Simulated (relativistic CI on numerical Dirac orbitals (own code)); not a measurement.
## Sensitivity of the levels of Bh XLVII to α and to the nuclear radius

These numbers are calculated, not measured: Dirac-Coulomb-Breit CI, orbitals from a KLI potential per configuration, derivatives by finite differences, unscaled Slater integrals, QED left out (own radial code, finite nucleus).

CI space (outside the closed core [Kr] 4d10): 4f¹⁴5s, 4f¹⁴5p, 4f¹⁴5d, 4f¹³5s², 4f¹⁴5f, 4f¹²5s5p², 4f¹³5s5p, 4f¹³5p². Levels of other configurations are missing.

With x = (α/α₀)² − 1 an excitation energy changes as ω = ω₀ + qx; K = 2q/ω₀ is the relative enhancement. Terms are leading LS components, so labels can repeat. The field-shift factor is F = δν/δ⟨r²⟩ for the transition from the lowest level.

Lowest level 4f¹⁴5s ²S1/2.

```tsv
Level	ω₀ (cm⁻¹)	q (cm⁻¹)	K	F (GHz/fm²)
4f¹⁴5p ²P°1/2	837437	237500	0.567	-16400
4f¹⁴5p ²P°3/2	2488881	2.937e+06	2.36	-20000
4f¹³5s² ²F°7/2	2731382	-3.829e+06	-2.8	20700
4f¹³5s² ²F°5/2	2963582	-3.618e+06	-2.44	20800
4f¹³5s5p ⁴D7/2	3477462	-3.615e+06	-2.08	4400
4f¹³5s5p ²G9/2	3537818	-3.599e+06	-2.03	4350
4f¹³5s5p ²G7/2	3539102	-3.592e+06	-2.03	4320
4f¹³5s5p ²D5/2	3543452	-3.594e+06	-2.03	4320
4f¹³5s5p ⁴G5/2	3711794	-3.402e+06	-1.83	4460
4f¹⁴5d ²D3/2	3735354	1.724e+06	0.923	-18500
4f¹³5s5p ²G7/2	3772026	-3.386e+06	-1.8	4390
4f¹³5s5p ²D5/2	3776109	-3.374e+06	-1.79	4380
4f¹³5s5p ⁴F3/2	3783434	-2.078e+06	-1.1	2900
4f¹⁴5d ²D5/2	4029656	3.338e+06	1.66	-19900
4f¹³5p² ²F°7/2	4418586	-3.355e+06	-1.52	-12100
4f¹³5p² ²F°5/2	4656182	-3.139e+06	-1.35	-12000
4f¹³5s5p ⁴G11/2	5141399	-865200	-0.337	516
4f¹³5s5p ²D3/2	5157432	-855800	-0.332	481
4f¹³5s5p ⁴D5/2	5162575	-859000	-0.333	495
4f¹³5s5p ²F7/2	5170755	-860900	-0.333	502
4f¹³5s5p ⁴F9/2	5171883	-861000	-0.333	504
4f¹³5s5p ²D5/2	5267006	-894700	-0.34	753
4f¹³5s5p ²G9/2	5267110	-895800	-0.34	749
```

At this charge energies of transitions that change n are usually good to better than 1 %, and those within a shell (Δn = 0) to a few per cent.
